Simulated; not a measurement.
Values are calculated unless marked as measured or tabulated.
The nobelium ion No2+, 100 electrons, occupied as [Rn] 5f13 6d1 (not the ground configuration). Level of theory: scalar-relativistic Kohn-Sham, SCAN, spin-polarised, spherical densities, finite nucleus; open shells are filled with parallel spins first (spin-orbit coupling, left out, can overturn this in heavy ions); meta-GGA in the generalised Kohn-Sham scheme; Fermi nuclear charge, rms radius 5.9 fm (estimated from 0.836 A^(1/3) + 0.57 fm) (a radial shooting solver on a logarithmic mesh with Libxc functionals).

Local quantities along the radius. ELF = 1/(1 + alpha^2) is the electron localisation function; alpha = (tau - tau_W)/tau_unif compares the Pauli kinetic energy density with that of the uniform gas (summed over spins). tau is taken from the large components.

r (bohr)     ELF    alpha
0.0007817  1.000  0.01681
0.001059   1.000  0.02014
0.001447   0.999  0.02529
0.001977   0.999  0.03351
0.00268    0.998  0.04715
0.003661   0.995  0.07314
0.004961   0.985   0.1250
0.006778   0.943   0.2459
0.009186   0.783   0.5262
0.01255    0.460    1.084
0.01714    0.339    1.397
0.02324    0.527   0.9473
0.03174    0.737   0.5979
0.04302    0.676   0.6927
0.05877    0.378    1.284
0.07965    0.475    1.052
0.1088     0.701   0.6533
0.1487     0.428    1.157
0.2015     0.435    1.139
0.2752     0.713   0.6343
0.373      0.413    1.193
0.5096     0.433    1.144
0.6907     0.635   0.7580
0.9436     0.457    1.090
1.289      0.500    1.001
1.747      0.483    1.035
2.387      0.209    1.948
3.235      0.041    4.840
4.419      0.009    10.49
5.989      0.001    35.60
8.182      0.000    304.4

On this mesh the ELF has minima near r = 0.017, 0.068, 0.17, 0.44, 1.1 bohr, which separate the shells, and maxima near 0.037 (0.74), 0.11 (0.70), 0.28 (0.71), 0.69 (0.64), 1.5 (0.52).

Time and hardware: the run behind this took 0.31 s on one thread of Arm Neoverse V2. The host was shared with other jobs.
